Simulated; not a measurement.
Removal energies from the neptunium ion Np9+, [Hg] 6p(1/2: 2, 3/2: 2), by Delta-SCF beside the eigenvalue of the level emptied. All-electron calculation, Dirac Kohn-Sham, relativistic LDA (MacDonald-Vosko exchange, VWN5 correlation), spin-unpolarised, spherical densities, finite nucleus; Fermi nuclear charge, rms radius of each element as measured or else 0.836 A^(1/3) + 0.57 fm. Program: a radial shooting solver on a logarithmic mesh with Libxc functionals. Sub-shells are occupied by j as written (lower j first in brackets).

6p3/2: final configuration [Hg] 6p(1/2: 2, 3/2: 1); Delta-SCF (eV) 135.12; -eigenvalue (eV) 127.88
6p1/2: final configuration [Hg] 6p(1/2: 1, 3/2: 2); Delta-SCF (eV) 150.24; -eigenvalue (eV) 142.33
6s1/2: final configuration [Xe] 4f14 5d10 6s1 6p(1/2: 2, 3/2: 2); Delta-SCF (eV) 172.36; -eigenvalue (eV) 163.96
5d5/2: final configuration [Xe] 4f14 5d(3/2: 4, 5/2: 5) 6s2 6p(1/2: 2, 3/2: 2); Delta-SCF (eV) 239.70; -eigenvalue (eV) 227.76

Cost: 5 timed runs behind this needed 0.38 to 0.44 s of wall time each (median 0.4 s), on one thread (processor not recorded).
